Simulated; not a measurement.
Es2+, configuration [Rn] 5f11.

All-electron calculation, Dirac Kohn-Sham, PBE, spin-unpolarised, spherical densities, finite nucleus; open shells fill j = l - 1/2 first; Fermi nuclear charge, rms radius 5.85 fm (estimated from 0.836 A^(1/3) + 0.57 fm). Program: a radial shooting solver on a logarithmic mesh with Libxc functionals.

Energy parts (hartree):
| part | energy |
|---|---|
| total | -33968.9713 |
| kinetic | 43411.7278 |
| electron-nucleus | -89322.4185 |
| Hartree | 12491.4223 |
| exchange-correlation | -549.7030 |

Orbitals (lengths in bohr, moments of r in powers of bohr; <r^-3> diverges for s and p1/2; r(max) is where P^2 peaks):
\begin{tabular}{lrrrr}
orbital & occ. & eigenvalue (hartree) & <r^-3> & r(max) \\ \hline
1s1/2 & 2 & -5093.493 & - & 0.007067 \\
2s1/2 & 2 & -979.2347 & - & 0.04325 \\
2p1/2 & 2 & -948.1130 & - & 0.03013 \\
2p3/2 & 4 & -744.1916 & 46290 & 0.04002 \\
3s1/2 & 2 & -253.1968 & - & 0.1226 \\
3p1/2 & 2 & -238.6493 & - & 0.1129 \\
3p3/2 & 4 & -190.7670 & 11860 & 0.1323 \\
3d3/2 & 4 & -167.7876 & 2127 & 0.1011 \\
3d5/2 & 6 & -158.5151 & 1562 & 0.1062 \\
4s1/2 & 2 & -67.51247 & - & 0.2720 \\
4p1/2 & 2 & -60.73959 & - & 0.2671 \\
4p3/2 & 4 & -47.80189 & 3260 & 0.3039 \\
4d3/2 & 4 & -37.07616 & 557.5 & 0.2906 \\
4d5/2 & 6 & -34.76599 & 397.4 & 0.3008 \\
4f5/2 & 6 & -20.63358 & 102.5 & 0.2516 \\
4f7/2 & 8 & -19.99614 & 94.94 & 0.2559 \\
5s1/2 & 2 & -15.80795 & - & 0.5545 \\
5p1/2 & 2 & -13.02340 & - & 0.5660 \\
5p3/2 & 4 & -9.70709 & 830.4 & 0.6397 \\
5d3/2 & 4 & -5.62404 & 121.2 & 0.6785 \\
5d5/2 & 6 & -5.13256 & 84.68 & 0.7017 \\
6s1/2 & 2 & -2.64625 & - & 1.167 \\
6p1/2 & 2 & -1.82469 & - & 1.266 \\
6p3/2 & 4 & -1.31743 & 117.2 & 1.484 \\
5f5/2 & 6 & -0.72378 & 11.19 & 0.8404 \\
5f7/2 & 5 & -0.65810 & 9.954 & 0.8585 \\
\end{tabular}

The highest occupied level is 5f7/2 at -17.908 eV. Summed over all electrons, <r^2> = 53.42 bohr^2, which gives a Langevin (diamagnetic) susceptibility term of -42.3 x 10^-6 cm^3/mol. The density falls to 0.001 e/bohr^3 at r = 3.56 bohr. For comparison, the ionisation energy in NIST's Atomic Spectra Database is 22.7 eV (semi-empirical). In exact Kohn-Sham theory the highest level is minus the ionisation energy, but local and semilocal functionals leave it too shallow, through self-interaction and a potential that decays too fast; potentials with the right tail come closer. The electron density at the nucleus is 1.12e+07 e/bohr^3.

Beside tabulated values, note that spin-unpolarised runs miss the spin-polarisation part of the exchange energy of open shells.

The run behind this took 0.21 s of wall time on one thread (processor not recorded).
